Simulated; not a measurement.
Charge is removed step by step from the 4f down level of Lr, starting from [Xe] 4f(up 7, down 7) 5d10 5f14 6s2 6p6 7s2 7p1. All-electron calculation, scalar-relativistic Kohn-Sham, BLYP, spin-polarised, spherical densities, finite nucleus; open shells are filled with parallel spins first (spin-orbit coupling, left out, can overturn this in heavy ions); Fermi nuclear charge, rms radius 5.95 fm (estimated from 0.836 A^(1/3) + 0.57 fm). Program: a radial shooting solver on a logarithmic mesh with Libxc functionals.

[
 {"removed (e)": "0", "E - E(0) (eV)": "0.000", "eigenvalue (eV)": "-655.16", "E minus straight line (eV)": "0.000"},
 {"removed (e)": "0.125", "E - E(0) (eV)": "82.072", "eigenvalue (eV)": "-659.82", "E minus straight line (eV)": "-2.097"},
 {"removed (e)": "0.25", "E - E(0) (eV)": "164.73", "eigenvalue (eV)": "-664.54", "E minus straight line (eV)": "-3.609"},
 {"removed (e)": "0.375", "E - E(0) (eV)": "247.98", "eigenvalue (eV)": "-669.32", "E minus straight line (eV)": "-4.527"},
 {"removed (e)": "0.5", "E - E(0) (eV)": "331.83", "eigenvalue (eV)": "-674.15", "E minus straight line (eV)": "-4.846"},
 {"removed (e)": "0.625", "E - E(0) (eV)": "416.29", "eigenvalue (eV)": "-679.03", "E minus straight line (eV)": "-4.559"},
 {"removed (e)": "0.75", "E - E(0) (eV)": "501.36", "eigenvalue (eV)": "-683.96", "E minus straight line (eV)": "-3.659"},
 {"removed (e)": "0.875", "E - E(0) (eV)": "587.04", "eigenvalue (eV)": "-688.94", "E minus straight line (eV)": "-2.142"},
 {"removed (e)": "1", "E - E(0) (eV)": "673.35", "eigenvalue (eV)": "-693.95", "E minus straight line (eV)": "0.000"}
]

Removing the whole electron costs 673.35 eV by Delta-SCF, against 655.16 eV from minus the eigenvalue at the starting occupation. Slater's transition state (half an electron removed) gives 674.15 eV. Integrating minus the eigenvalue over the occupation (Janak's theorem) gives 674.29 eV. In this scalar-relativistic scheme the density is built from large components alone, so the theorem holds only approximately. The mean slope of the eigenvalue, de/dn, is 38.8 eV per electron.

Run times: 9 timed runs behind this needed 0.35 to 0.37 s of wall time each (median 0.35 s), on one thread (processor not recorded).
